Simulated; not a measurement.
Two isomers of C2H5BO2: A = `BC(=O)CO`, B = `COBC=O`.

Calculated with an electronic-structure code (gas phase, PBE0-D4/def2-TZVP geometries, no zero-point term in ΔE). CCSD(T)/CBS is the MP2 limit (def2-TZVPP, def2-QZVPP) plus CCSD(T) − MP2 in def2-TZVPP, frozen cores. Functionals use def2-TZVPP. B3LYP here is the variant with VWN-RPA as its local correlation; programs differ in this. One conformer a species, not always the lowest. Close contacts that the SMILES don't draw, and that count in the energies: O···B 1.73 Å in `BC(=O)CO`.

Which isomer does CCSD(T)/CBS put lower? Give the gap. (Estimate.)

The program gave: B, by 136.9 kJ/mol.

Give E(B) − E(A) in kJ/mol with PBE-D4, ωB97M-V, B3LYP-D4, HF/def2-TZVPP, MP2/def2-TZVPP, PBE0-D4, LDA (SPW92). (An estimate is asked.)

The calculation gave: PBE-D4 -119.9, ωB97M-V -129.8, B3LYP-D4 -141.1, HF/def2-TZVPP -165.4, MP2/def2-TZVPP -134.0, PBE0-D4 -122.1, LDA (SPW92) -102.0. None reverses the order clearly.

Does the order hold for the free energy at 298.15 K (harmonic terms from PBE0-D4)? (Estimate.)

The calculation gave: Yes: G(B) − G(A) = -140.2 kJ/mol, for one conformer each. Modes under 60 cm⁻¹, often nearly free rotors, make the harmonic entropy too high.

Largest T1 diagnostic: 0.015.

Leaving LDA and LC-ωPBE aside and taking each functional with its dispersion term where it has one, the values, not all of them listed here, spread over 26.4 kJ/mol, from BHLYP-D4 to revPBE-D4. LDA lies +20.5 kJ/mol from PBE without D4. At CCSD(T), def2-SVP lies −10.5 kJ/mol from the extrapolated value and def2-TZVPP +0.7 kJ/mol.

Wall times of runs on species here (10 atoms): revPBE-D4/def2-TZVPP single point (2 runs), 2.8 to 2.9 s each; LC-wPBE/def2-TZVPP single point (2 runs), 3.2 to 4 s each; B3LYP-D4/def2-TZVPP single point (2 runs), 5.5 to 7 s each; B97M-V/def2-TZVPP single point (2 runs), 13 to 15 s each; PBE0-D4/def2-TZVP relaxation (2 runs), 45 to 54 s each; CCSD(T)/def2-TZVPP single point (2 runs), 2.8 to 3.3 min each. They ran on 2 threads of Arm Neoverse V1. The hosts were shared with other jobs. The program was a development build.
